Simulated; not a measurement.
All-electron atom: Te II in [Kr] 4d10 5s1.5 5p3 5d0.5 (fractional occupations, a model configuration).

All-electron calculation, Dirac Kohn-Sham, PBE, spin-unpolarised, spherical densities, point nucleus; open shells fill j = l - 1/2 first. Program: a radial shooting solver on a logarithmic mesh with Libxc functionals.

Energy parts (hartree):
part                        energy
total                  -6796.11203
kinetic                 7187.67043
electron-nucleus      -16489.44693
Hartree                 2681.36291
exchange-correlation    -175.69844

Orbitals (lengths in bohr, moments of r in powers of bohr; r(max) is where P^2 peaks; r(90%) holds 90 % of the orbital's charge):
| orbital | occ. | eigenvalue (hartree) | <r> | r(max) | r(90%) |
|---|---|---|---|---|---|
| 1s1/2 | 2 | -1161.949 | 0.02781 | 0.01793 | 0.0500 |
| 2s1/2 | 2 | -178.4765 | 0.1194 | 0.1015 | 0.185 |
| 2p1/2 | 2 | -167.2390 | 0.1008 | 0.07795 | 0.165 |
| 2p3/2 | 4 | -157.1515 | 0.1064 | 0.08265 | 0.173 |
| 3s1/2 | 2 | -35.85068 | 0.3218 | 0.2928 | 0.473 |
| 3p1/2 | 2 | -31.23171 | 0.3122 | 0.2792 | 0.470 |
| 3p3/2 | 4 | -29.35157 | 0.3236 | 0.2898 | 0.486 |
| 3d3/2 | 4 | -21.20728 | 0.2947 | 0.2361 | 0.464 |
| 3d5/2 | 6 | -20.81416 | 0.2983 | 0.2391 | 0.469 |
| 4s1/2 | 2 | -6.44760 | 0.7645 | 0.7014 | 1.10 |
| 4p1/2 | 2 | -4.86026 | 0.8013 | 0.7218 | 1.17 |
| 4p3/2 | 4 | -4.50320 | 0.8299 | 0.7461 | 1.22 |
| 4d3/2 | 4 | -1.97061 | 0.9619 | 0.8058 | 1.47 |
| 4d5/2 | 6 | -1.91648 | 0.9739 | 0.8146 | 1.49 |
| 5s1/2 | 1.5 | -0.91692 | 2.011 | 1.766 | 2.92 |
| 5p1/2 | 2 | -0.57468 | 2.371 | 2.027 | 3.50 |
| 5p3/2 | 1 | -0.53875 | 2.465 | 2.107 | 3.64 |
| 6s1/2 | 0 | -0.20516 | 5.260 | 4.719 | 7.58 |
| 5d3/2 | 0.5 | -0.16634 | 4.315 | 3.396 | 6.70 |
| 5d5/2 | 0 | -0.16435 | 4.364 | 3.441 | 6.77 |
| 6p1/2 | 0 | -0.13978 | 6.526 | 5.874 | 9.41 |
| 6p3/2 | 0 | -0.13495 | 6.713 | 6.065 | 9.66 |

The highest occupied level is 5d3/2 at -4.526 eV. The configuration is held as typed, so some empty levels lie below it. Summed over all electrons, <r^2> = 56.53 bohr^2, which gives a Langevin (diamagnetic) susceptibility term of -44.8 x 10^-6 cm^3/mol. The density falls to 0.001 e/bohr^3 at r = 4.43 bohr.

Run time: the calculation behind this needed 0.19 s of wall time on one thread (processor not recorded).
